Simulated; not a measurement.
PBE against PBE0 for ClH5O2Si2 (SMILES O[Si@H](Cl)O[SiH3]), multiplicity 1. Each level is taken at its own relaxed geometries (where no basis is named, def2-TZVP; DFT functionals carry a dispersion term only where D3 is named).

The structure compared is the lowest at PBE0 among those that both levels reach and that pass the checks made (modes over 15 cm⁻¹, clear bonding, no singlet with degenerate open orbitals and, where defined, T1 under 0.022 for singlets or 0.03 for open shells and <S²> within 0.1 of the pure value). Its geometry at PBE0:

```xyz
10

O      1.8219     1.6697     0.4162
Si     0.2744     1.1966     0.5397
Cl    -0.0763     0.3926     2.4013
O     -0.1069     0.0757    -0.5601
Si    -0.8163    -1.3737    -0.8699
H      2.5215     1.0492     0.6266
H     -0.5475     2.3999     0.3683
H      0.0165    -2.4712    -0.3173
H     -0.9177    -1.5154    -2.3416
H     -2.1698    -1.4232    -0.2632
```
Charge 0, spin multiplicity 1.

| quantity | PBE | PBE0 | PBE − PBE0 |
|---|---|---|---|
| mean Cl–Si bond (Å) | 2.075 | 2.058 | +0.017 |
| mean O–H bond (Å) | 0.970 | 0.958 | +0.012 |
| mean O–Si bond (Å) | 1.646 | 1.627 | +0.018 |
| mean Si–H bond (Å) | 1.489 | 1.479 | +0.009 |
| highest mode (cm⁻¹) | 3760 | 3923 | -163 |
| harmonic zero-point energy (kcal/mol) | 33.49 | 34.64 | -1.15 |

The ab initio and DFT runs are restricted. Only some starts were tried; other isomers or loose complexes may lie lower. Modes are matched by rank, not by symmetry. 

PBE0 is itself an approximate functional, so these are differences between two approximations. Differences are taken before rounding.
Bonds are judged by distance (1.2 times the sum of covalent radii, 1.32 for bridging hydrogen, 1.5 where pieces are held stiffly; atoms across a flat four-ring of two O, N, S or halogen bridges, and doubly bridged s-block atoms, are not joined).
